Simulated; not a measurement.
**Ligand exchange through a proton shuttle**

Start structure (SiN₂H₉F, singlet), relaxed at PBE0-D4/def2-TZVP:

```
13
angstrom
Si 0.1298 0.2249 1.3348
H 1.2160 0.5731 0.3818
H -0.7997 -0.7074 0.6238
H -0.6285 1.4051 1.8019
N 0.8939 -0.4610 2.7235
H -0.8082 0.9807 -1.5888
F -1.0774 1.6894 -0.9864
H 0.6510 -0.4749 -2.2246
N -0.3040 -0.2622 -2.4871
H 0.3640 -0.5738 3.5727
H 1.5577 -1.2111 2.6189
H -0.3270 -0.1042 -3.4870
H -0.8677 -1.0787 -2.2836
```

The step: SiNH₅ ([NH2][SiH3]) + NH₃ + HF → SiNH₄F ([NH2][SiH2][F]) + NH₃ + H₂; bonds formed: Si1–F7, H2–H8, H6–N9; bonds broken: Si1–H2, H6–F7, H8–N9. Computed with an electronic-structure code (basis: def2-TZVPP and def2-QZVPP); correlated methods freeze the cores. Extrapolation: Hartree–Fock as exp(−7.88 √X), correlation as X^−2.97. Energies below are by CCSD(T) at an estimated basis limit (MP2 extrapolated from triple and quadruple zeta, plus CCSD(T) − MP2 in triple zeta).

What are the electronic barrier and the energy of the step, from the start structure to the end structure? (An estimate is asked for; the value comes from the calculation.)

The calculation gives: Barrier 20.97 kcal/mol; step energy -24.35 kcal/mol (downhill); reverse barrier, their difference, 45.32 kcal/mol. Barrier and step energy count from the start structure, the reverse barrier from the end structure.

The saddle point: One imaginary mode of 265i cm⁻¹.
```csv
pair,start (Å),saddle (Å),end (Å)
Si1–F7,3.00,1.82,1.61
H2–H8,2.87,1.54,0.75
H6–N9,1.61,1.10,1.01
Si1–H2,1.49,1.60,4.40
H6–F7,0.97,1.40,4.81
H8–N9,1.01,1.05,3.22
```

Zero-point energy (harmonic, PBE0-D4): ZPE is 62.72 kcal/mol at the start and 64.17 kcal/mol at the saddle, so the barrier goes from 20.97 to 22.41 kcal/mol.

T1 diagnostic: at most 0.011. The start structure is not quite a true minimum (one mode of 25i cm⁻¹).

Labels in which every atom is bracketed show which atoms are joined, not bond orders.

For scale, one of the runs: CCSD(T)/def2-TZVPP, 261 basis functions, launched by `dft run in.yaml --threads 8 --pin off --events-out ev --progress --plain --max-ram 19148MiB`. The run took 78 s on 8 CPU threads of an Arm Neoverse V2 (shared host), with 6.4 GiB of host memory at its peak.
